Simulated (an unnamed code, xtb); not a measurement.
**Relative energy of two isomers of C3H4O4S**

Structure I is `O=C1CCO[S@](=O)O1`, a singlet and structure II is `O=C1COS(=O)(=O)C1`, a singlet. Both are isolated molecules in the gas phase, relaxed with B3LYP-D3(BJ)/def2-SVP; the shapes shown needn't be the lowest conformers.

I (Å):

```xyz
12

C    -0.9604    0.1331   -1.9457
C    -0.6015   -0.8739   -0.8740
C    -0.3982   -2.2945   -1.4187
O    -1.8614    0.9155   -1.9023
O     0.2848   -2.3271   -2.6892
O     2.1371   -0.6841   -2.1009
O    -0.1287    0.1163   -3.0439
S     1.1764   -1.0204   -3.1579
H     0.3309   -0.5211   -0.4062
H    -1.3968   -0.8696   -0.1178
H    -1.3652   -2.7821   -1.6094
H     0.1677   -2.9021   -0.6969
```

II (Å):

```yaml
atoms:
  - { symbol: C, position_ang: [-2.6883, -0.9318, -0.5716] }
  - { symbol: C, position_ang: [-2.4233, -1.6180, -1.9193] }
  - { symbol: C, position_ang: [-1.5244, -0.0017, -0.2236] }
  - { symbol: O, position_ang: [-3.6703, -1.0983, 0.0953] }
  - { symbol: O, position_ang: [-1.1210, -1.2486, -2.3609] }
  - { symbol: O, position_ang: [-1.5747, 1.2413, -2.5625] }
  - { symbol: O, position_ang: [0.6942, 0.3712, -1.7919] }
  - { symbol: S, position_ang: [-0.7499, 0.2871, -1.8364] }
  - { symbol: H, position_ang: [-3.2047, -1.3171, -2.6387] }
  - { symbol: H, position_ang: [-2.4469, -2.7112, -1.7975] }
  - { symbol: H, position_ang: [-1.8579, 0.9410, 0.2263] }
  - { symbol: H, position_ang: [-0.7869, -0.5099, 0.4162] }
```

Question: Which of the two would you expect CCSD(T)/def2-SVP + ΔMP2/def2-TZVPP electronic energies to favour?

Answer: Structure I; the calculation gives E(II) − E(I) = +7.3 kcal/mol.

The same difference at several levels:

| level | geometry | E(II) − E(I) (kcal/mol) | departure from the last row (kcal/mol) | job, with rough time for the two |
| --- | --- | --- | --- | --- |
| GFN2-xTB | GFN2-xTB | +27.9 | +20.7 | optimisation |
| HF/STO-3G | GFN2-xTB | +141.8 | +134.6 | single point, 0.44 s |
| r2SCAN-D4/def2-SVP | GFN2-xTB | +23.1 | +15.8 | single point, 4.6 s |
| B3LYP-D3(BJ)/def2-SVP | B3LYP-D3(BJ)/def2-SVP | +26.1 | +18.8 | optimisation, 46 s |
| HF/def2-SVP | B3LYP-D3(BJ)/def2-SVP | +22.4 | +15.1 | part of the CCSD(T) run |
| MP2/def2-SVP | B3LYP-D3(BJ)/def2-SVP | +21.8 | +14.5 | part of the CCSD(T) run |
| CCSD(T)/def2-SVP | B3LYP-D3(BJ)/def2-SVP | +25.0 | +17.7 | single point |
| CCSD(T)/def2-SVP + ΔMP2/def2-TZVPP | B3LYP-D3(BJ)/def2-SVP | +7.3 |  | single point, 91 s |

As drawn, II has 1 O=S, 1 C–S in place of 1 C–O, 1 O–S. Structure I has a 6-membered ring, II a 5-membered ring.

None of the levels shown reverses the order. The largest departure from CCSD(T)/def2-SVP + ΔMP2/def2-TZVPP is that of HF/STO-3G, 134.6 kcal/mol. The last row adds to CCSD(T) the change of the MP2 difference between the two basis sets, here −17.7 kcal/mol, a large step that makes the value less sure.

With thermal terms from frequencies at re-optimised GFN2-xTB minima (ideal gas, soft modes damped towards free rotors, one conformer each, 298.15 K, 1 atm): the zero-point term adds −0.7 kcal/mol; ΔH is +6.5 and ΔG +6.8 kcal/mol.

The correlated steps freeze 12 core orbitals. Mirror images aren't counted in ΔG. Run with the unnamed code, xtb 6.7.1; the last row on 4 threads of Arm Neoverse V1 on a shared host.

Wall times with 12 atoms in the input: unnamed code (10 runs), 0.22 to 36 s each. They ran on 4 threads of Arm Neoverse V1. Each time covers all that its run computed. The machines were shared, and the unnamed code was a development build.
